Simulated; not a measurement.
Relaxed structures of CH4BNS, singlet (PBE0-D4/def2-TZVP; forces vanish, vibrations not checked; lower isomers may exist, and structures with a doubtful reference or unclear bonds are left out; Å). Program: an electronic-structure code. Basis: def2-TZVPP. Cores are frozen in the correlated methods.

(1) Rank them by CCSD(T) energy, lowest first, and give each one's height above the lowest. Links in brackets join atoms within 1.22 times the sum of their covalent radii (1.1 for two metals). (An estimate is asked for; the value comes from the calculation.)
A.
CH₄BNS ([NH2][B]1[CH][SH]1)
```
8
angstrom
N -0.7603 1.0561 -0.5965
B -0.0393 0.1395 0.1748
C 0.6454 -0.9786 0.6477
S 0.7400 0.2250 1.9545
H -1.1723 0.7925 -1.4738
H -1.1087 1.9177 -0.2195
H 1.9153 0.9136 1.7741
H 1.0683 -1.9631 0.6941
```
B.
CH₄BNS ([NH2][B][CH][SH])
```
8
angstrom
N -0.6642 1.2203 -0.3147
B -0.2192 -0.0473 -0.0965
C 0.2007 -1.3584 0.1094
S -0.7549 -2.5867 -0.7312
H -1.4233 1.6308 0.2038
H -0.2891 1.8166 -1.0338
H 0.0934 -2.8964 -1.7333
H 0.9757 -1.6856 0.7911
```
C.
CH₄BNS ([NH2][BH][CH][S])
```
8
angstrom
N -0.5706 1.0625 -0.3923
B 0.3442 0.3717 0.3744
C 0.4154 -1.2031 0.2259
S -0.5256 -2.0635 -0.7682
H -1.1791 0.5692 -1.0316
H -0.6904 2.0595 -0.3690
H 1.0636 0.9556 1.1317
H 1.1425 -1.7519 0.8292
```

T1 diagnostic: at most 0.017. The restricted Hartree–Fock reference is unstable towards an unrestricted one at one or more of these structures.

Answers

(1) Computed: C (0.00 kcal/mol), B (20.74 kcal/mol), A (29.74 kcal/mol). Heights count from the lowest.

For scale, one of the runs: CCSD(T)/def2-TZVPP, 191 basis functions, launched by `dft run in.yaml --threads 2 --pin off --events-out ev --progress --plain --max-ram 4352MiB`. Hardware: 2 CPU threads of an Arm Neoverse V2, shared host. Wall time 49 s; peak host memory 2.1 GiB.
